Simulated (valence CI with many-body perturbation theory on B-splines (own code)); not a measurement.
## Which ion has this spectrum?

A relativistic CI+MBPT calculation for an atom or ion with 31 electrons gives these levels (Ry):

| J | Parity | E | g |
| --- | --- | --- | --- |
| 1/2 | odd | 0.00 | 0.64 |
| 1/2 | even | 16.15 | 2.01 |
| 3/2 | odd | 87.86 | 1.32 |
| 3/2 | even | 101.92 | 1.60 |
| 5/2 | even | 103.18 | 1.32 |
| 3/2 | even | 104.66 | 1.02 |
| 1/2 | even | 104.89 | 1.31 |
| 3/2 | even | 111.75 | 0.79 |
| 3/2 | odd | 120.77 | 1.30 |
| 3/2 | odd | 124.60 | 0.51 |
| 5/2 | odd | 125.86 | 1.00 |
| 5/2 | even | 126.61 | 1.19 |
| 1/2 | odd | 127.65 | 0.43 |
| 3/2 | odd | 128.03 | 1.22 |

The energies are calculated, and their last digits are not significant.

(1) Which is it?
A. Og87+
B. Fl83+
C. Nh82+
D. Lv85+

Results:

(1) D. Lv85+, ground level (4s^2 4p1/2) J=1/2.

Time and hardware: the run behind this took 2 min of wall time on one thread of Arm Neoverse V1. The host was shared with other jobs, which can slow a run.
